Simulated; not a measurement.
Reactions of F$_{2}$H$_{4}$OSi$_{2}$ (`O[SiH](F)[SiH2]F`).

Isolated molecules relaxed with PBE0-D4/def2-TZVP; ΔE leaves out vibrations. CCSD(T)/CBS adds triple-zeta CCSD(T) − MP2 to the extrapolated MP2 energy (def2 sets, frozen cores). This one scheme is used for every species. DFT in def2-TZVPP. B3LYP here is the variant with VWN-RPA as its local correlation; programs differ in this. For Br, Ge outer-core shells are correlated without core-valence functions, which leaves a few kJ/mol of doubt a bond. Scalar relativity is left out up to krypton. One conformer a species, not always the lowest. Close contacts that the SMILES don't draw, and that count in the energies: F···Al 2.07 Å in `C[CH]([AlH2])[SiH2]F`.

```csv
reaction,MP2/CBS(def2) (kJ/mol),HF/CBS(def2) (kJ/mol),B3LYP-D4 (kJ/mol),PBE-D4 (kJ/mol)
`O[SiH](F)[SiH2]F` + `S[SiH](S)S` → `F[SiH2][SiH](F)S` + `O[SiH](S)S`,1,0,-2,-3
`O[SiH](F)[SiH2]F` + `[SiH3]N[SiH2]Br` → `O[SiH](F)[SiH2]Br` + `F[SiH2]N[SiH3]`,-25,-21,-23,-24
`O[SiH](F)[SiH2]F` + `B[SiH2]O` → `B[SiH2]O[SiH2]F` + `O[SiH2]F`,-166,-185,-153,-126
`O[SiH](F)[SiH2]F` + `[OH][GeH3]` → `O[SiH](F)[O][GeH3]` + `F[SiH3]`,-174,-195,-161,-134
`O[SiH](F)[SiH2]F` + `C[CH]([AlH2])CCl` → `O[SiH](F)CCl` + `C[CH]([AlH2])[SiH2]F`,-97,-81,-83,-78
```

Problem. Give the CCSD(T)/CBS values in the same order. (Best estimate.)

Solution. The program gave: -1, -25, -158, -167, -92 kJ/mol.

Largest T1 diagnostic: 0.012, for `F[SiH2][SiH](F)S`.

Wall-clock times of runs on species here (5 to 13 atoms): PBE-D4/def2-TZVPP single point (16 runs), 0.4 to 4.1 s each on 2 to 4 threads; PBE0-D4/def2-TZVP vibrational analysis (13 runs), 7.5 s to 3 min each on 2 to 4 threads, plus one NVIDIA H100 GPU for one of the runs. They ran on various AMD EPYC, Arm Neoverse and Intel Xeon processors (where recorded). Some hosts and some GPUs were shared, so the times are rough. The program was a development build.
